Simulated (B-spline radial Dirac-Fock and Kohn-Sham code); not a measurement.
## Form factor and incoherent scattering function of Am⁶²⁺

System: americium as Am⁶²⁺, 1s2 2s2 2p6 3s2 3p6 3d10 4s2 4p3.

Input file task.json (cfg lists n, l and occupation; rrms is the nuclear radius in fm):

```json
{"items": [{
  "Z": 95,
  "q": 62,
  "cfg": [[1, 0, 2], [2, 0, 2], [2, 1, 6], [3, 0, 2], [3, 1, 6], [3, 2, 10], [4, 0, 2], [4, 1, 3]],
  "A": 243,
  "rrms": 5.9048,
  "do": ["scatter"],
  "s": [0.0, 0.06, 0.08, 0.09, 0.11, 0.14, 0.17, 0.21, 0.26, 0.32, 0.4, 0.49, 0.6, 0.74, 0.92, 1.13, 1.39, 1.71, 2.1, 2.59, 3.19, 3.93, 4.83],
  "pz": [0, 0.1, 0.2, 0.3, 0.4, 0.5, 0.6, 0.8, 1.0, 1.2, 1.4, 1.6, 1.8, 2.0, 2.5, 3.0, 4.0, 5.0, 7.0, 10.0, 15.0, 20.0, 30.0, 40.0, 60.0, 100.0],
  "hv_scatter": [1000, 2000, 5000, 8047.8, 17479.3, 20000, 200000, 500000]
}]}
```

Run with: `python xray_run.py task.json out`

These are calculated numbers from an atomic code on a B-spline grid; the model is Dirac-Fock orbitals of the configuration average with a finite nucleus. f₀ is the Fourier transform of the spherical electron density, S the Waller-Hartree incoherent function, and s = sin θ/λ.

```
s (Å⁻¹)      f₀       S
      0  33.000   0.000
   0.06  32.977   0.024
   0.08  32.960   0.042
   0.09  32.949   0.053
   0.11  32.924   0.079
   0.14  32.877   0.128
   0.17  32.819   0.189
   0.21  32.725   0.286
   0.26  32.581   0.435
   0.32  32.369   0.652
    0.4  32.024   1.000
   0.49  31.555   1.463
    0.6  30.879   2.113
   0.74  29.876   3.041
   0.92  28.407   4.328
   1.13  26.533   5.864
   1.39  24.135   7.700
   1.71  21.290   9.771
    2.1  18.209  12.003
   2.59  15.024  14.421
   3.19  11.968  16.929
   3.93   9.144  19.533
   4.83   6.887  22.154
```

f₀ starts at the number of electrons, 33, and has fallen to half at s ≈ 2.36 Å⁻¹. The sum of ⟨r²⟩ over the electrons is 0.8521 bohr².
